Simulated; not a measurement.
Results of a calculation; reference values are marked as such.
Species: the astatine ion At2+. Configuration: [Hg] 6p1 6d2 (not the ground configuration). Level of theory: scalar-relativistic Kohn-Sham, B86b exchange with PBE correlation, spin-polarised, spherical densities, point nucleus; open shells are filled with parallel spins first (spin-orbit coupling, left out, can overturn this in heavy ions) (a radial shooting solver on a logarithmic mesh with Libxc functionals).

Unscreened Slater integrals over Kohn-Sham orbitals (eV). They are taken over the spin-up orbitals.

| integral | value |
|---|---|
| F0(6d,6d) | 7.3116 |
| F2(6d,6d) | 3.9895 |
| F4(6d,6d) | 2.6989 |
| F0(6d,6p) | 8.4186 |
| F2(6d,6p) | 4.0021 |
| G1(6d,6p) | 4.1619 |
| G3(6d,6p) | 2.6492 |
| F0(6d,6s) | 8.7769 |
| G2(6d,6s) | 1.9321 |
| F0(6d,5d) | 9.2931 |
| F2(6d,5d) | 1.9964 |
| F4(6d,5d) | 0.84990 |
| G0(6d,5d) | 0.40476 |
| G2(6d,5d) | 0.52025 |
| G4(6d,5d) | 0.43507 |
| F0(6p,6p) | 10.703 |
| F2(6p,6p) | 5.8835 |
| F0(6p,6s) | 11.689 |
| G1(6p,6s) | 7.3295 |
| F0(6p,5d) | 13.046 |
| F2(6p,5d) | 4.3083 |
| G1(6p,5d) | 1.5079 |
| G3(6p,5d) | 1.3511 |
| F0(6s,6s) | 13.170 |
| F0(6s,5d) | 15.507 |
| G2(6s,5d) | 3.0443 |
| F0(5d,5d) | 22.013 |
| F2(5d,5d) | 11.622 |
| F4(5d,5d) | 7.8310 |

Derived for the open shells (J is the average intra-shell exchange parameter used in DFT+U). 6p: J = F2/5 = 1.177 eV. 6d: Racah B = F2/49 - 5 F4/441 = 0.05082 eV, C = 35 F4/441 = 0.2142 eV, C/B = 4.21, F4/F2 = 0.676, J = (F2 + F4)/14 = 0.4777 eV.

The calculation behind this took 0.48 s of wall time on one thread (processor not recorded).
